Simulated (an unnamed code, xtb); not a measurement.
## C2H11AlO2Si: which of two structures lies lower

Structure I: a singlet given by its coordinates. Structure II: a singlet given by its coordinates. Both are isolated molecules in the gas phase, relaxed with PBE0-D4/def2-SVP.

I (Å):

```yaml
atoms:
  - { symbol: C, position_ang: [-0.0778, 0.5582, -1.9996] }
  - { symbol: C, position_ang: [0.0383, 0.2897, -0.4980] }
  - { symbol: Al, position_ang: [-1.3791, 1.0581, 0.6280] }
  - { symbol: O, position_ang: [-1.6825, 0.2676, 2.1905] }
  - { symbol: O, position_ang: [-3.0096, -0.0059, 0.1757] }
  - { symbol: Si, position_ang: [-3.5463, -1.0645, -1.0420] }
  - { symbol: H, position_ang: [-0.9971, 0.1253, -2.4324] }
  - { symbol: H, position_ang: [-0.1109, 1.6377, -2.2222] }
  - { symbol: H, position_ang: [0.7628, 0.1381, -2.5782] }
  - { symbol: H, position_ang: [1.0055, 0.6822, -0.1306] }
  - { symbol: H, position_ang: [0.0875, -0.7984, -0.3050] }
  - { symbol: H, position_ang: [-1.7593, 2.6085, 0.5564] }
  - { symbol: H, position_ang: [-1.6910, 0.7131, 3.0390] }
  - { symbol: H, position_ang: [-2.9783, -0.2800, 1.1339] }
  - { symbol: H, position_ang: [-2.5542, -2.1537, -1.2541] }
  - { symbol: H, position_ang: [-4.8501, -1.6333, -0.6023] }
  - { symbol: H, position_ang: [-3.7010, -0.2314, -2.2604] }
```

Close contacts (Å): C1–C2 1.53, C2–Al3 1.97, Al3–O4 1.78, Al3–O5 2.00, O5–Si6 1.70, C1–H7 1.10, C1–H8 1.10, C1–H9 1.10, C2–H10 1.11, C2–H11 1.11, Al3–H12 1.60, Al3–H14 2.15, O4–H13 0.96, O5–H14 1.00, Si6–H15 1.49, Si6–H16 1.49, Si6–H17 1.48.

II (Å):

| atom | x (Å) | y (Å) | z (Å) |
| --- | --- | --- | --- |
| C | -1.6834 | 0.1816 | -0.0271 |
| C | 1.2208 | 1.1316 | -1.5957 |
| Al | 0.2682 | 0.1447 | -0.2019 |
| O | 1.0181 | -1.4598 | 0.2505 |
| O | 1.0985 | 0.4744 | 1.4864 |
| Si | 1.7932 | -1.0681 | 2.0782 |
| H | -2.0364 | -0.3432 | 0.8763 |
| H | -2.1840 | -0.2877 | -0.8918 |
| H | -2.0677 | 1.2151 | 0.0243 |
| H | 2.3131 | 1.0022 | -1.5205 |
| H | 0.9232 | 0.8024 | -2.6061 |
| H | 1.0125 | 2.2147 | -1.5500 |
| H | 0.6887 | -2.3481 | 0.0959 |
| H | 1.2317 | 1.2441 | 2.0480 |
| H | 0.8912 | -2.1400 | 2.5992 |
| H | 3.1140 | -1.5052 | 1.5456 |
| H | 2.2067 | -0.3978 | 3.3816 |

Close contacts (Å): C1–Al3 1.96, C2–Al3 1.96, Al3–O4 1.83, Al3–O5 1.91, Al3–Si6 3.00, O4–Si6 2.02, O5–Si6 1.79, C1–H7 1.10, C1–H8 1.10, C1–H9 1.10, C2–H10 1.10, C2–H11 1.10, C2–H12 1.10, O4–H13 0.96, O5–H14 0.96, Si6–H15 1.49, Si6–H16 1.49, Si6–H17 1.52.

Estimate E(II) − E(I) at the level CCSD(T)/def2-SVP + ΔMP2/def2-TZVPP.

Calculated at CCSD(T)/def2-SVP + ΔMP2/def2-TZVPP: E(II) − E(I) = −73.0 kJ/mol, so structure II lies lower.

How the difference moves with the method:

```tsv
level	geometry	E(II) − E(I) (kJ/mol)	departure from the last row (kJ/mol)	job, with rough time for the two
PBE0-D4/def2-SVP	PBE0-D4/def2-SVP	−76.6	−3.6	optimisation, 4.8 min
HF/def2-SVP	PBE0-D4/def2-SVP	−62.1	+11.0	part of the CCSD(T) run
MP2/def2-SVP	PBE0-D4/def2-SVP	−69.8	+3.2	part of the CCSD(T) run
CCSD(T)/def2-SVP	PBE0-D4/def2-SVP	−66.3	+6.7	single point
CCSD(T)/def2-SVP + ΔMP2/def2-TZVPP	PBE0-D4/def2-SVP	−73.0		single point, 2.5 min
```

None of the levels shown reverses the order. The largest departure from CCSD(T)/def2-SVP + ΔMP2/def2-TZVPP is that of HF/def2-SVP, 11.0 kJ/mol. No reliable frequencies are at hand for I or II, so they aren't confirmed as minima. Levels run at GFN2-xTB geometries aren't shown. The last row adds to CCSD(T) the change of the MP2 difference between the two basis sets, here −6.7 kJ/mol.

The correlated steps freeze 14 core orbitals. Programs: unnamed code, xtb 6.7.1; the last row on 2 threads of Arm Neoverse V2 on a shared host.
